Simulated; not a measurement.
Species: Kr26+. Configuration: [Ne] (the NIST ground configuration). Method: Dirac Kohn-Sham, OLYP, spin-unpolarised, spherical densities, finite nucleus; Fermi nuclear charge, rms radius 4.1884 fm; computed with a radial shooting solver on a logarithmic mesh with Libxc functionals.

Unscreened Slater integrals over Kohn-Sham orbitals (hartree). Large and small components are both included. Empty in this configuration: 3s1/2.

\begin{tabular}{lr}
integral & value \\ \hline
F0(2p3/2,2p3/2) & 5.7861 \\
F2(2p3/2,2p3/2) & 2.7559 \\
F0(2p3/2,2p1/2) & 5.8563 \\
G2(2p3/2,2p1/2) & 2.7479 \\
F0(2p3/2,2s1/2) & 5.3280 \\
G1(2p3/2,2s1/2) & 3.0306 \\
F0(2p3/2,1s1/2) & 7.8697 \\
G1(2p3/2,1s1/2) & 1.3976 \\
F0(2p3/2,3s1/2) & 2.6439 \\
G1(2p3/2,3s1/2) & 0.26800 \\
F0(2p1/2,2p1/2) & 5.9299 \\
F0(2p1/2,2s1/2) & 5.3800 \\
G1(2p1/2,2s1/2) & 3.0090 \\
F0(2p1/2,1s1/2) & 8.1001 \\
G1(2p1/2,1s1/2) & 1.4431 \\
F0(2p1/2,3s1/2) & 2.6537 \\
G1(2p1/2,3s1/2) & 0.26965 \\
F0(2s1/2,2s1/2) & 5.0355 \\
F0(2s1/2,1s1/2) & 7.0970 \\
G0(2s1/2,1s1/2) & 0.70598 \\
F0(2s1/2,3s1/2) & 2.5904 \\
G0(2s1/2,3s1/2) & 0.21733 \\
F0(1s1/2,1s1/2) & 22.709 \\
F0(1s1/2,3s1/2) & 3.0208 \\
G0(1s1/2,3s1/2) & 0.15284 \\
F0(3s1/2,3s1/2) & 2.0204 \\
\end{tabular}

The calculation behind this took 0.06 s of wall time on one thread (processor not recorded).
